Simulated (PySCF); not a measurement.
# TDDFT excited states: C4H11O2P

C4H11O2P.
Numbering: `[CH3:1][CH:2]([CH3:3])[P@@:4]([CH3:5])(=[O:6])[OH:7]` (hydrogens: H8, H9, H10 on C1; H11 on C2; H12, H13, H14 on C3; H15, H16, H17 on C5; H18 on O7)

Computed with TDDFT wB97X-D/def2-SVPD, vertical, gas phase, core orbitals frozen in the response in PySCF 2.14.0, density-fitted response routines. The structure is a single GFN2-xTB conformer in the gas phase; no vibrational or solvent corrections. Torsions of this conformer, `[CH3:1][CH:2]([CH3:3])[P@@:4]([CH3:5])(=[O:6])[OH:7]`: C1–C2–P4–C5 53°, H–O7–P4–C2 -120°.

```json
{"state": "S1", "E (eV)": "7.68", "E (hartree)": "0.2823", "f": "0.051", "|μ| (D)": "1.32", "main configurations (H = HOMO, L = LUMO)": "H→L (80%), H→L+1 (11%)"}
{"state": "S2", "E (eV)": "7.96", "E (hartree)": "0.2925", "f": "0.010", "|μ| (D)": "0.59", "main configurations (H = HOMO, L = LUMO)": "H→L+1 (49%), H→L+5 (12%), H→L+4 (10%)"}
{"state": "S3", "E (eV)": "8.13", "E (hartree)": "0.2987", "f": "0.059", "|μ| (D)": "1.39", "main configurations (H = HOMO, L = LUMO)": "H-1→L (68%), H-1→L+1 (19%)"}
{"state": "S4", "E (eV)": "8.33", "E (hartree)": "0.3060", "f": "0.011", "|μ| (D)": "0.60", "main configurations (H = HOMO, L = LUMO)": "H→L+5 (36%), H→L+3 (12%), H→L+2 (10%)"}
{"state": "S5", "E (eV)": "8.70", "E (hartree)": "0.3199", "f": "0.010", "|μ| (D)": "0.55", "main configurations (H = HOMO, L = LUMO)": "H→L+2 (47%), H→L+3 (17%), H→L+4 (13%)"}
{"state": "S6", "E (eV)": "8.84", "E (hartree)": "0.3249", "f": "0.016", "|μ| (D)": "0.68", "main configurations (H = HOMO, L = LUMO)": "H-1→L+1 (26%), H-1→L+5 (18%), H-2→L (14%)"}
{"state": "S7", "E (eV)": "8.88", "E (hartree)": "0.3265", "f": "0.0079", "|μ| (D)": "0.48", "main configurations (H = HOMO, L = LUMO)": "H-2→L (32%), H-2→L+1 (19%), H-1→L+1 (10%)"}
{"state": "S8", "E (eV)": "8.94", "E (hartree)": "0.3286", "f": "0.095", "|μ| (D)": "1.67", "main configurations (H = HOMO, L = LUMO)": "H→L+4 (28%), H→L+1 (19%), H→L+6 (13%)"}
```

Triplets (Tamm–Dancoff): T1 7.54 eV, H→L (76%); T2 7.70 eV, H→L+1 (45%), H→L+5 (15%), H→L+4 (12%); T3 7.88 eV, H-1→L (41%), H-1→L+1 (41%).

The lowest singlet lies at 7.68 eV (161 nm, vacuum ultraviolet) and is of moderate strength; its leading configuration is HOMO→LUMO (80%). The strongest level in the table is S8 at 8.94 eV (139 nm, f = 0.095). It is the last of those listed, so stronger ones may follow. Löwdin shares by element: HOMO oxygen 47% or more, carbon 23% or more, phosphorus 15% (atoms not listed hold the other 15%); LUMO carbon 30% or more, oxygen 16% or more (atoms not listed hold the other 54%). Of the 8 states listed, 7 reach f = 0.01 and none stays under 0.0005. The oscillator strengths of these states sum to 0.260; summed over the whole spectrum of an exact calculation they would give the number of electrons, 66 (Thomas–Reiche–Kuhn). Orbital energies (eV): HOMO-3 -11.82, HOMO-2 -11.18, HOMO-1 -10.20, HOMO -9.57, LUMO 2.04, LUMO+1 2.55, LUMO+2 2.94. The window holds the lowest 8 singlets.

Run time: the TDDFT wB97X-D/def2-SVPD run behind this (18 atoms in its input) took 67 s of wall time on one thread (processor not recorded).
